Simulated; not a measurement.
One change: `C[O][SnH2][SH]` becomes `C[O][SnH]([SH])[Cl]`.

PBE0-D4/def2-TZVP geometries, multiplicity 1. Each molecule was computed in one conformer, which needn't be the lowest.

Elements past krypton have def2 core potentials.

```tsv
property	`C[O][SnH2][SH]`
LUMO energy (PBE0/def2-TZVPP) / eV	-0.60
HOMO energy (PBE/def2-TZVPP) / eV	-6.09
HOMO–LUMO gap (ωB97M-V/def2-TZVPP) / eV	10.89
LUMO energy (PBE/def2-TZVPP) / eV	-1.53
HOMO–LUMO gap (PBE0/def2-TZVPP) / eV	6.92
size of the dipole moment (PBE/def2-TZVPP) / D	1.88
```

(1) Give the same properties after the change, and the shifts. (Best estimate.)

Answers

(1) Computed: 
```csv
property,`C[O][SnH]([SH])[Cl]`,shift
LUMO energy (PBE0/def2-TZVPP) / eV,-1.52,-0.92
HOMO energy (PBE/def2-TZVPP) / eV,-6.55,-0.46
HOMO–LUMO gap (ωB97M-V/def2-TZVPP) / eV,10.62,-0.27
LUMO energy (PBE/def2-TZVPP) / eV,-2.43,-0.90
HOMO–LUMO gap (PBE0/def2-TZVPP) / eV,6.42,-0.50
size of the dipole moment (PBE/def2-TZVPP) / D,0.73,-1.15
```

With PBE0 the HOMO falls by 0.40 eV and the LUMO falls by 0.92 eV, so the gap narrows by about 0.52 eV. PBE moves the HOMO by -0.46 eV and ωB97M-V by -0.41 eV. Dipoles are sizes alone; their direction can turn.

Positive LUMOs are unbound, so they and the gaps depend on the basis.

Wall times of runs on species here (10 atoms): PBE0-D4/def2-TZVPP single point (2 runs), 2.8 to 4.6 s each on 2 to 4 threads; PBE0-D4/def2-TZVP vibrational analysis, 2.4 min on 4 threads. The processor was AMD EPYC 7R13 (where recorded). Some hosts were shared, and the program was a development build.
